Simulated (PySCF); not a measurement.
Compound: C₇H₉O₂P.
InChI=1S/C7H9O2P/c1-4-7-5(2)10(7,9)6(3)8/h4H,1H2,2-3H3/t10-/m0/s1

Torsions of this conformer, `[CH2:1]=[CH:2][C:3]1=[C:4]([CH3:5])[P@:6]1(=[O:7])[C:8]([CH3:9])=[O:10]`: C1–C2–C3–C4 -178°, C4–P6–C8–C9 161°.

The closed-shell ground state was solved at several levels (PySCF, density fitting, gas phase, non-relativistic). Isolated species at its PBE0-D3(BJ)/def2-SVP geometry (one conformer only).

```
         level  basis functions  total energy (Eh)  HOMO (eV)  LUMO (eV)  gap (eV)  dipole (D)
 PBE0/pcSseg-1              222          -763.2161      -7.09      -1.69      5.40        2.30
PBE0/def2-SVPD              282          -762.8882      -7.16      -1.80      5.36        2.47
```

What might B3LYP/pcSseg-1 (222 basis functions) give for the same quantities?

Total energy -763.8595 Eh, HOMO -6.85 eV, LUMO -1.88 eV, gap 4.97 eV, dipole 2.26 D.

Over all these levels, which gives the widest orbital gap and which the narrowest?

PBE0/pcSseg-1 (global hybrid, 25 % exact exchange) has the widest, 5.40 eV, and B3LYP/pcSseg-1 (global hybrid, 20 % exact exchange) the narrowest, 4.97 eV. The two share the basis. From the narrowest to the widest the HOMO moves by -0.24 eV and the LUMO by +0.19 eV.

How far do the dipole and the HOMO energy spread over the levels?

The dipole runs from 2.26 to 2.47 D (mean 2.34 D) and the HOMO from -7.16 to -6.85 eV.

Wall time of the runs with 19 atoms in the input: B3LYP/pcSseg-1 NMR shielding, 45 s; PBE0/pcSseg-1 NMR shielding, 49 s; TDDFT PBE0/def2-SVPD, 12 min. They ran on one thread of Arm Neoverse V1. This isn't a like-for-like benchmark. The hosts were shared, so the times are rough.
